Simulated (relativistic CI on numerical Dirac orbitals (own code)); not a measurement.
## Electric-dipole lines of Ds⁶²⁺

These numbers are calculated, not measured: Dirac-Coulomb-Breit CI, KLI orbitals optimised for each configuration, model QED (radiative potential, 1s self-energy scaled to tabulated hydrogen-like ionisation energies), unscaled Slater integrals (own radial code, finite nucleus).

CI space (outside the closed core [Ar] 3d10): 4s²4p⁶4d¹⁰4f², 4s²4p⁶4d⁹4f³, 4s²4p⁵4d¹⁰4f³, 4s²4p⁶4d¹⁰4f5s, 4s²4p⁶4d¹⁰4f5p, 4s²4p⁶4d¹⁰5s², 4s4p⁶4d¹⁰4f³, 4s²4p⁶4d⁹4f²5s, 4s²4p⁶4d¹⁰5s5p, 4s²4p⁶4d¹⁰4f5d, 4s²4p⁶4d⁹4f²5p, 4s²4p⁶4d¹⁰4f5f, 4s²4p⁶4d¹⁰4f5g, 4s²4p⁶4d¹⁰5p5d, 4s²4p⁵4d¹⁰4f²5s, 4s²4p⁶4d¹⁰4f6s, 4s²4p⁶4d¹⁰4f6p, 4s²4p⁶4d¹⁰4f6d, 4s²4p⁶4d¹⁰4f6g, 4s4p⁶4d¹⁰4f5s², 4s²4p⁶4d¹⁰4f7s, 4s²4p⁶4d¹⁰5s5d, 4s²4p⁶4d⁹5s²5d, 4s²4p⁶4d¹⁰5p², 4s²4p⁶4d⁹5s5p², 4s²4p⁶4d¹⁰5d², 4s²4p⁶4d⁹5s5d². Double excitations out of closed p, d and f shells are left out; levels of such configurations are missing from the list, as are those of other unlisted configurations, and high levels can miss mixing partners.

```csv
λ vac (Å),Lower,Upper,A (s⁻¹),gf,Branching (%)
20.917,4s²4p⁶4d¹⁰4f² ³F2 [2],4s²4p⁶4d⁹4f³ ³D°1 [288],1.18e+13,2.33e+00,67.7
21.157,4s²4p⁶4d¹⁰4f² ³H4 [1],4s²4p⁶4d⁹4f³ ³G°3 [281],1.39e+13,6.53e+00,86.8
21.160,4s²4p⁶4d¹⁰4f² ¹G4 [5],4s²4p⁶4d⁹4f³ ³D°3 [350],1.02e+13,4.80e+00,66.9
21.230,4s²4p⁶4d¹⁰4f² ³H5 [4],4s²4p⁶4d⁹4f³ ³G°4 [341],1.18e+13,7.21e+00,78.4
21.270,4s²4p⁶4d¹⁰4f² ¹I6 [7],4s²4p⁶4d⁹4f³ ¹H°5 [359],1.45e+13,1.08e+01,97.6
21.319,4s²4p⁶4d¹⁰4f² ³H6 [10],4s²4p⁶4d⁹4f³ ³G°5 [390],1.52e+13,1.14e+01,99.0
21.407,4s²4p⁶4d¹⁰4f² ¹I6 [7],4s²4p⁶4d⁹4f³ ¹I°6 [352],1.51e+13,1.35e+01,96.2
21.411,4s²4p⁶4d¹⁰4f² ³H5 [4],4s²4p⁶4d⁹4f³ ³H°5 [331],1.01e+13,7.66e+00,78.4
21.414,4s²4p⁶4d¹⁰4f² ³F4 [11],4s²4p⁶4d⁹4f³ ³D°3 [388],9.41e+12,4.53e+00,78.6
21.518,4s²4p⁶4d¹⁰4f² ³P1 [9],4s²4p⁶4d⁹4f³ ³D°2 [355],8.78e+12,3.05e+00,60.4
21.566,4s²4p⁶4d¹⁰4f² ³H6 [10],4s²4p⁶4d⁹4f³ ³H°6 [383],1.28e+13,1.16e+01,99.8
21.586,4s²4p⁶4d¹⁰4f² ¹D2 [12],4s²4p⁶4d⁹4f³ ¹D°2 [392],9.66e+12,3.37e+00,99.7
21.600,4s²4p⁶4d¹⁰4f² ³F4 [11],4s²4p⁶4d⁹4f³ ³F°4 [384],1.11e+13,6.99e+00,99.9
21.606,4s²4p⁶4d¹⁰4f² ¹G4 [5],4s²4p⁶4d⁹4f³ ³G°4 [328],6.66e+12,4.19e+00,59.0
21.649,4s²4p⁶4d¹⁰4f² ³H4 [1],4s²4p⁶4d⁹4f³ ³H°4 [264],1.13e+13,7.17e+00,98.7
21.668,4s²4p⁶4d¹⁰4f² ¹D2 [12],4s²4p⁶4d⁹4f³ ³D°3 [391],8.58e+12,4.23e+00,60.4
21.846,4s²4p⁶4d¹⁰4f² ³F4 [11],4s²4p⁶4d⁹4f³ ³G°5 [376],6.02e+12,4.74e+00,99.4
21.907,4s²4p⁶4d¹⁰4f² ³H6 [10],4s²4p⁶4d⁹4f³ ³I°7 [372],6.71e+12,7.24e+00,99.7
22.290,4s²4p⁶4d¹⁰4f² ³F2 [2],4s²4p⁶4d⁹4f³ ³F°2 [250],8.37e+12,3.12e+00,99.7
22.328,4s²4p⁶4d¹⁰4f² ¹G4 [5],4s²4p⁶4d⁹4f³ ³G°4 [287],3.42e+12,2.30e+00,50.9
22.363,4s²4p⁶4d¹⁰4f² ³H5 [4],4s²4p⁶4d⁹4f³ ³I°6 [285],3.27e+12,3.18e+00,98.4
22.510,4s²4p⁶4d¹⁰4f² ¹G4 [5],4s²4p⁶4d⁹4f³ ³G°5 [284],2.81e+12,2.35e+00,73.2
22.567,4s²4p⁶4d¹⁰4f² ¹I6 [7],4s²4p⁶4d⁹4f³ ³I°7 [291],3.00e+12,3.44e+00,100.0
22.887,4s²4p⁶4d¹⁰4f² ³H5 [4],4s²4p⁶4d⁹4f³ ³I°6 [279],1.89e+12,1.93e+00,90.9
23.225,4s²4p⁶4d¹⁰4f² ³H4 [1],4s²4p⁶4d⁹4f³ ³I°5 [226],3.86e+12,3.43e+00,99.1
26.252,4s²4p⁶4d¹⁰4f² ³H4 [1],4s²4p⁶4d⁹4f³ ³I°5 [113],1.42e+12,1.61e+00,99.4
26.280,4s²4p⁶4d¹⁰4f² ³H4 [1],4s²4p⁶4d⁹4f³ ³G°5 [110],1.30e+12,1.48e+00,99.6
26.932,4s²4p⁶4d¹⁰4f² ³H4 [1],4s²4p⁶4d⁹4f³ ³H°4 [94],1.93e+12,1.89e+00,99.9
26.972,4s²4p⁶4d¹⁰4f² ¹I6 [7],4s²4p⁶4d⁹4f³ ³I°6 [197],1.76e+12,2.49e+00,77.3
27.082,4s²4p⁶4d¹⁰4f² ¹I6 [7],4s²4p⁶4d⁹4f³ ¹K°7 [192],1.72e+12,2.83e+00,100.0
```

Terms are leading LS components. Brackets give the number of a level in order of energy, since labels repeat. The list gives strong lines, with weight on those to low levels, without lines whose two gauges differ by over a factor of 2.5, among the lowest 400 of 2106 levels, so that lines to higher ones, which can be the strongest, are missing. Levels whose partners in the same complex of configurations lie outside the list can be far off, and so can their lines. Rates are taken at the computed energies, electric ones in the length gauge.

At this charge energies of transitions that change n are usually good to better than 1 %, and those within a shell (Δn = 0) to a few per cent.

LS names give the leading component of a level, which can be under half, so a name can repeat, a term be missing and a line seem to break the LS rules.

Run time: the run behind this took 2.9 s on one thread of Arm Neoverse V2. The host was shared, so the time is rough.
